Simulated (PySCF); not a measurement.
Geometry:
| atom | x (Å) | y (Å) | z (Å) |
| --- | --- | --- | --- |
| C1 | 0.270 | 3.637 | 0.236 |
| C2 | -0.434 | 2.536 | -0.522 |
| O3 | 0.388 | 1.391 | -0.563 |
| Si4 | -0.106 | -0.176 | -0.693 |
| O5 | 1.104 | -1.140 | -0.132 |
| C6 | 1.777 | -0.942 | 1.096 |
| C7 | 3.036 | -0.125 | 0.908 |
| O8 | -1.495 | -0.266 | 0.205 |
| C9 | -2.380 | -1.362 | 0.226 |
| C10 | -1.894 | -2.473 | 1.134 |
| H11 | 1.230 | 3.883 | -0.241 |
| H12 | -0.349 | 4.547 | 0.264 |
| H13 | 0.473 | 3.323 | 1.271 |
| H14 | -1.399 | 2.294 | -0.042 |
| H15 | -0.656 | 2.868 | -1.553 |
| H16 | -0.370 | -0.634 | -2.079 |
| H17 | 1.110 | -0.455 | 1.832 |
| H18 | 2.019 | -1.940 | 1.499 |
| H19 | 3.569 | -0.006 | 1.864 |
| H20 | 3.710 | -0.618 | 0.193 |
| H21 | 2.784 | 0.872 | 0.518 |
| H22 | -3.356 | -0.986 | 0.575 |
| H23 | -2.539 | -1.752 | -0.798 |
| H24 | -2.630 | -3.289 | 1.177 |
| H25 | -0.939 | -2.886 | 0.775 |
| H26 | -1.738 | -2.092 | 2.155 |

PySCF 2.14.0 with density-fitted response routines calculation with structure optimised with PBE0-D3(BJ)/def2-SVP and shieldings: GIAO PBE0/pcSseg-1; a single conformation, no solvent, averaged over atoms made equivalent by symmetry, fast rotation or ring inversion, non-relativistic.

References, each an isolated molecule treated in the same way: TMS for $^{13}$C and $^{1}$H and $^{29}$Si; $^{17}$O vs H2O.

```tsv
atoms	nucleus	count	δ (ppm)
C2/C6/C9	$^{13}$C	3	?
H11/H12/H13/H19/H20/H21/H24/H25/H26	$^{1}$H	9	1.28
Si4	$^{29}$Si	1	-53.4
C1/C7/C10	$^{13}$C	3	20.2
O3/O5/O8	$^{17}$O	3	71.3
H14/H15/H17/H18/H22/H23	$^{1}$H	6	3.78
H16	$^{1}$H	1	?
```

Fill in the missing shifts.

Answers


- C2/C6/C9: 60.3 ppm, sp3 CH2 bonded to O; the inductive effect lowers its shielding
- H16: 4.29 ppm, hydrogen on a silicon bonded to 3 O

Shifts are as computed. Against solution values, carbons near 30 ppm lie about +2 ppm off and those near 130 ppm about +5 ppm. Of 1211 compounds with measured shifts, 218 miss one by over three times the rms of a fit or turn the order of signals round; such compounds aren't used in these exercises. Experimental scales use liquid or dissolved standards, which lie at an offset from isolated H2O (liquid H2O: subtract about 36 ppm).

Timing: the PBE0/pcSseg-1 NMR shielding run behind this (26 atoms in its input) took 64 s on one thread (processor not recorded).
